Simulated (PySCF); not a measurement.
**Computed properties of WSCl4, SMILES [S]=[W]([Cl])([Cl])([Cl])[Cl], multiplicity 1**

WSCl₄, SMILES [S]=[W]([Cl])([Cl])([Cl])[Cl], multiplicity 1. Geometry: r2SCAN-D4/def2-SVP. The spin state was assumed, not searched. The isomer is the one that the SMILES or the coordinates give; other isomers of the formula were not compared. The def2 effective core potentials stand for the cores of W; spin–orbit coupling is left out. One conformer was computed; it need not be the lowest. All values are computed for the isolated molecule unless a solvent is named; none is compared with measurement here.

**Structure.** The optimised structure has C3v symmetry: a trigonal bipyramid with sulfur in an axial position. The known WSCl₄ molecule is instead a square pyramid (C4v) with sulfur at the apex, which was not computed, so all values here belong to the trigonal-bipyramidal form. All 12 harmonic modes at r2SCAN-D4/def2-SVP (PySCF) are real, so it is a minimum. With heavy atoms numbered as in [W:1](=[S:2])([Cl:3])([Cl:4])([Cl:5])[Cl:6], the shortest bond between them is W1–S2 at 2.147 Å and the longest W1–Cl3 at 2.399 Å.

**Vibrations.** The strongest infrared lines (harmonic, unscaled, degenerate partners summed) lie at 403 cm⁻¹ (136 km/mol, Cl 79 %, W 21 %), 524 cm⁻¹ (56 km/mol, S 86 %, W 13 %), 312 cm⁻¹ (44 km/mol, Cl 93 %). The softest mode is at 58 cm⁻¹ and the zero-point energy is 4.3 kcal/mol.

**Electronic structure.** B3LYP/def2-TZVP (PySCF) places the frontier levels at -8.38 and -4.43 eV, a gap of 3.95 eV, and gives a dipole moment of 1.89 D and a mean polarisability of 120.4 bohr³.

**Excitations.** TDA-B3LYP/def2-SVPD (PySCF) has S1 at 2.63 eV (472 nm, f = 0.000, dark); the most intense of the 10 singlets computed lies at 2.98 eV (f = 0.02). Strengths of degenerate partners are summed. T1 (TDA) is at 2.07 eV, 0.56 eV under S1.
